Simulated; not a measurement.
Results of a calculation; reference values are marked as such.
Species: Og I. Configuration: [Rn] 5f14 6d10 7s2 7p6 (a chosen configuration; the ground configuration is not known). Level of theory: Dirac Kohn-Sham, BLYP, spin-unpolarised, spherical densities, finite nucleus; Fermi nuclear charge, rms radius 6.14 fm (estimated from 0.836 A^(1/3) + 0.57 fm) (a radial shooting solver on a logarithmic mesh with Libxc functionals).

Normalised radial functions P(r) = r R(r) (large component), r in bohr:

r,5f7/2
0.0005003,0.0000
0.0008086,0.0000
0.001307,0.0000
0.002112,0.0000
0.003386,0.0000
0.005471,0.0001
0.008842,0.0005
0.01429,0.0026
0.02309,0.0132
0.03732,0.0593
0.06031,0.2155
0.09669,0.5555
0.1563,0.8454
0.2525,0.2660
0.4081,-1.0763
0.6595,-1.3265
1.066,-0.5102
1.723,-0.0630
2.762,-0.0019
4.463,0.0000
7.212,0.0000

5f7/2: eigenvalue -146.98 eV, 1 radial node at r = 0.279 bohr, <r> = 0.620 bohr, 90 % of the charge inside 0.922 bohr.

Timing: the run behind this took 2.6 s (wall time) on one thread (processor not recorded).
